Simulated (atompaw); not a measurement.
**Building the PAW (atompaw) potential for Mg (Z = 12) (PBEsol, scalar-relativistic).**

The input file (atompaw 4.2.0.5):

```
Mg 12
GGA-PBESOL scalarrelativistic loggrid 1500 logderivrange -3 5 201
3 3 0 0 0 0
3 0 1
3 1 0
0 0 0
c
c
v
c
v
2
2.70 2.65 1.85 2.45
y
4
n
y
1.6
n
y
0.15
y
0.9
n
custom polynom2 7 10 vanderbiltortho besselshape
bessel
2.05
2.70
2.70
2.70
2.40
2.70
PWSCFOUT
UPFDX 0.0125d0 UPFXMIN -7.d0 UPFZMESH 12.d0
END
```

Command:

```bash
atompaw < Mg.input > Mg.log
```

Output (summary file):

```
[... start of the log left out ...]
   Valence                  :      -32.03904567604647

 PAW parameters:
       lmax =            2
         rc =    2.7097155553611461
        irc =         1067
   rc_shape =    2.6676688563743975
    rc_vloc =    1.8617132413571020
    rc_core =    2.4670195577665224
   Vloc: truncated form - Vps(r)=A.sin(qr)/r for r<rc
   Projector type: improved polynomial pseudization + Vanderbilt ortho.
   Bessel compensation charge shape zeroed at   2.6677E+00

 Number of basis functions     6
 No.   n  nodes  l      Energy         Cp coeff         Occ
  1    3    2    0   -0.8312887E+00  0.6134442E+01  0.1000000E+01
  2  999    3    0    0.4000000E+01  0.6576906E+00  0.0000000E+00
  3    3    1    1   -0.5152628E+00  0.5592012E+00  0.0000000E+00
  4  999    2    1    0.1600000E+01  0.5985342E-01  0.0000000E+00
  5  999    0    2    0.1500000E+00  0.7417215E+03  0.0000000E+00
  6  999    1    2    0.9000000E+00  0.1351447E+03  0.0000000E+00

 Eigenvalues of overlap operator (in the basis of projectors):
    1       -5.76683667E+00
    2        1.92385403E-01
    3        8.36904801E-01
    4        1.31558929E+02
    5        1.53567796E+03
    6        3.10693824E+08

The overlap operator has at least one negative eigenvalue!
It might be not positive definite...
Program is stopping.
This probably means that your projectors are too similar
or that your PAW basis is incomplete.
Advice: try to change your input parameters (f.i. : reference energies).
```

The run stopped because the overlap operator built from these waves and projectors is not positive definite.

The run took about 0.36 s on one core of a shared server CPU.
